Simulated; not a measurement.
Results of a calculation; reference values are marked as such.
As, configuration [Ar] 3d10 4s2 4p3.

Level of theory: scalar-relativistic Kohn-Sham, PBEsol, spin-polarised, spherical densities, finite nucleus; open shells are filled with parallel spins first; Fermi nuclear charge, rms radius 4.0968 fm (a radial shooting solver on a logarithmic mesh with Libxc functionals).

Energy parts (eV):
part                       energy
total                  -61477.434
kinetic                 62654.466
electron-nucleus      -148242.193
Hartree                 26343.249
exchange-correlation    -2232.957

Orbitals (lengths in bohr, moments of r in powers of bohr; <r^-3> diverges for s and p1/2):
| orbital | occ. | eigenvalue (eV) | <r^2> | <r^-3> |
|---|---|---|---|---|
| 1s up | 1 | -11709.52 | 0.002789 | - |
| 1s down | 1 | -11709.41 | 0.002789 | - |
| 2s up | 1 | -1485.168 | 0.04855 | - |
| 2s down | 1 | -1485.114 | 0.04855 | - |
| 2p up | 3 | -1302.643 | 0.03850 | 1105 |
| 2p down | 3 | -1302.542 | 0.03850 | 1105 |
| 3s up | 1 | -189.5834 | 0.4135 | - |
| 3s down | 1 | -189.4456 | 0.4131 | - |
| 3p up | 3 | -133.1594 | 0.4488 | 153.3 |
| 3p down | 3 | -132.9977 | 0.4479 | 153.3 |
| 3d up | 5 | -40.3898 | 0.5883 | 16.86 |
| 3d down | 5 | -40.1205 | 0.5774 | 16.97 |
| 4s up | 1 | -15.2105 | 4.339 | - |
| 4s down | 1 | -12.8992 | 4.319 | - |
| 4p up | 3 | -5.9085 | 7.397 | 8.546 |
| 4p down | 0 | -3.5806 | 8.232 | 8.296 |

The highest occupied level is 4p up at -5.909 eV. Summed over all electrons, <r^2> = 40.53 bohr^2, which gives a Langevin (diamagnetic) susceptibility term of -32.1 x 10^-6 cm^3/mol. The density falls to 0.001 e/bohr^3 at r = 4.34 bohr. The spin density at the nucleus is -1.117 e/bohr^3 (1s -0.200, 2s 0.073, 3s 0.018, 4s -1.009). The electron density at the nucleus is 3.593e+04 e/bohr^3 (large components only). For comparison, the ionisation energy in NIST's Atomic Spectra Database is 9.789 eV (measured). In exact Kohn-Sham theory the highest level is minus the ionisation energy, but local and semilocal functionals leave it too shallow, through self-interaction and a potential that decays too fast; potentials with the right tail come closer. Spin moment in Bohr magnetons: 3.

Timing: the run behind this took 0.14 s of wall time on one thread (processor not recorded).
